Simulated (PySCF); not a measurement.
Electron correlation in Rf(91+) (rutherfordium, charge +91)

[Ne] 3s2 3p1, 2P determinant. Computed with PySCF 2.14 in an even-tempered Gaussian basis (16 s from 36 bohr⁻², ratio 2.5; 10 p from 47 bohr⁻², ratio 2.5; 4 d from 180 bohr⁻², ratio 2.7; 4 f from 260 bohr⁻², ratio 2.7), with the non-relativistic Hamiltonian (point nucleus). Frozen: 1s2; 11 electrons correlated; the 17 highest virtual orbitals of each spin left out.

| level | correlation energy (mhartree) |
| --- | --- |
| CCSD | -649.92 |
| (T) | -1.57 |
| CCSD(T) | -651.49 |

Diagnostics: T1 = 0.00051, D1 = 0.0021, largest double amplitude 0.084.

A non-relativistic calculation at this Z misses sizeable relativistic shifts. Spin-orbit coupling, absent here, splits the open shell strongly.

Cost of the coupled-cluster step: of the order of 29 core-seconds, for 11 correlated electrons.

Iterations:

```
CC2 = 0
CCSD nocc = (np.int64(6), np.int64(5)), nmo = (76, 76)
frozen orbitals [[0, 77, 78, 79, 80, 81, 82, 83, 84, 85, 86, 87, 88, 89, 90, 91, 92, 93], [0, 77, 78, 79, 80, 81, 82, 83, 84, 85, 86, 87, 88, 89, 90, 91, 92, 93]]
max_cycle = 100
direct = 0
conv_tol = 1e-08
conv_tol_normt = 1e-06
diis_space = 8
diis_start_cycle = 0
Init t2, MP2 energy = -0.565225686939546
Init E_corr(UCCSD) = -0.565225686939821
cycle = 1  E_corr(UCCSD) = -0.620823045460017  dE = -0.0555973585  norm(t1,t2) = 0.0267992
cycle = 2  E_corr(UCCSD) = -0.639605765190185  dE = -0.0187827197  norm(t1,t2) = 0.00966553
cycle = 3  E_corr(UCCSD) = -0.649963910500527  dE = -0.0103581453  norm(t1,t2) = 0.00350529
cycle = 4  E_corr(UCCSD) = -0.649912232079993  dE = 5.16784205e-05  norm(t1,t2) = 3.89735e-05
cycle = 5  E_corr(UCCSD) = -0.649916572184892  dE = -4.3401049e-06  norm(t1,t2) = 1.56592e-06
cycle = 6  E_corr(UCCSD) = -0.649915625718856  dE = 9.46466037e-07  norm(t1,t2) = 2.65216e-07
cycle = 7  E_corr(UCCSD) = -0.649915715005368  dE = -8.92865123e-08  norm(t1,t2) = 4.87582e-08
cycle = 8  E_corr(UCCSD) = -0.649915737285466  dE = -2.22800984e-08  norm(t1,t2) = 1.94731e-08
cycle = 9  E_corr(UCCSD) = -0.649915747578853  dE = -1.02933866e-08  norm(t1,t2) = 1.21622e-08
cycle = 10  E_corr(UCCSD) = -0.64991577278925  dE = -2.5210397e-08  norm(t1,t2) = 8.7843e-09
cycle = 11  E_corr(UCCSD) = -0.64991577377205  dE = -9.82799619e-10  norm(t1,t2) = 1.43128e-09
UCCSD converged
E(UCCSD) = -22249.94221560839  E_corr = -0.6499157737720496
UCCSD(T) correction = -0.0015711326458585
```

At this charge a non-relativistic calculation is a model, useful for the Z dependence of the correlation energy.
